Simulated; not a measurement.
Tc+, 42 electrons, occupied as [Kr] 4d5 5s1.

Calculated with a radial shooting solver on a logarithmic mesh with Libxc functionals: Dirac Kohn-Sham, RPBE, spin-unpolarised, spherical densities, finite nucleus; open shells fill j = l - 1/2 first; Fermi nuclear charge, rms radius 4.4112 fm.

Energy parts (eV):
part                       energy
total                 -116633.862
kinetic                121152.571
electron-nucleus      -281525.434
Hartree                 47237.883
exchange-correlation    -3498.883

Orbitals (lengths in bohr, moments of r in powers of bohr; r(max) is where P^2 peaks):
| orbital | occ. | eigenvalue (eV) | r(max) | small-component weight |
|---|---|---|---|---|
| 1s1/2 | 2 | -20866.25 | 0.02228 | 2.46e-02 |
| 2s1/2 | 2 | -2982.662 | 0.1263 | 5.07e-03 |
| 2p1/2 | 2 | -2750.536 | 0.09815 | 5.08e-03 |
| 2p3/2 | 4 | -2632.299 | 0.1021 | 4.91e-03 |
| 3s1/2 | 2 | -525.7174 | 0.3725 | 1.37e-03 |
| 3p1/2 | 2 | -436.5468 | 0.3595 | 1.31e-03 |
| 3p3/2 | 4 | -416.7743 | 0.3689 | 1.27e-03 |
| 3d3/2 | 4 | -259.2182 | 0.3100 | 1.15e-03 |
| 3d5/2 | 6 | -255.4175 | 0.3127 | 1.14e-03 |
| 4s1/2 | 2 | -80.7242 | 0.9505 | 3.17e-04 |
| 4p1/2 | 2 | -54.7488 | 1.008 | 2.69e-04 |
| 4p3/2 | 4 | -51.8214 | 1.032 | 2.58e-04 |
| 4d3/2 | 4 | -14.1338 | 1.262 | 1.40e-04 |
| 4d5/2 | 1 | -13.8393 | 1.273 | 1.38e-04 |
| 5s1/2 | 1 | -11.2245 | 2.624 | 4.29e-05 |

The highest occupied level is 5s1/2 at -11.224 eV. Summed over all electrons, <r^2> = 43.07 bohr^2, which gives a Langevin (diamagnetic) susceptibility term of -34.1 x 10^-6 cm^3/mol.

The calculation behind this took 0.13 s (wall time) on one thread (processor not recorded).
